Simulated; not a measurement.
Problem. All-electron atom: Md XCIII in [He] 2s2 2p5 (the NIST ground configuration). Method: scalar-relativistic Kohn-Sham, BLYP, spin-polarised, spherical densities, finite nucleus; open shells are filled with parallel spins first (spin-orbit coupling, left out, can overturn this in heavy ions); Fermi nuclear charge, rms radius 5.89 fm (estimated from 0.836 A^(1/3) + 0.57 fm); computed with a radial shooting solver on a logarithmic mesh with Libxc functionals. Some entries of the table are withheld. Estimate them.

orbital,occ.,eigenvalue (hartree),<r^2> (bohr^2),r(max) (bohr)
1s up,1,-5772.888,0.0001982,0.006771
1s down,1,-5772.091,0.0001981,0.006771
2s up,1,-1414.542,(1),(2)
2s down,1,-1413.203,(3),(4)
2p up,3,-1207.396,0.002642,0.03608
2p down,2,-1205.916,0.002645,0.03609
3s up,0,-583.7839,0.01626,0.1124
3s down,0,-583.2945,0.01629,0.1125
3p up,0,-524.2677,(5),0.1153
3p down,0,-523.7779,(6),0.1154

Solution. 
(1) 2s up <r^2> (bohr^2): 0.002836
(2) 2s up r(max) (bohr): 0.04117
(3) 2s down <r^2> (bohr^2): 0.002838
(4) 2s down r(max) (bohr): 0.04118
(5) 3p up <r^2> (bohr^2): 0.01737
(6) 3p down <r^2> (bohr^2): 0.01740

Run time: the calculation behind this took 0.1 s of wall time on one thread (processor not recorded).
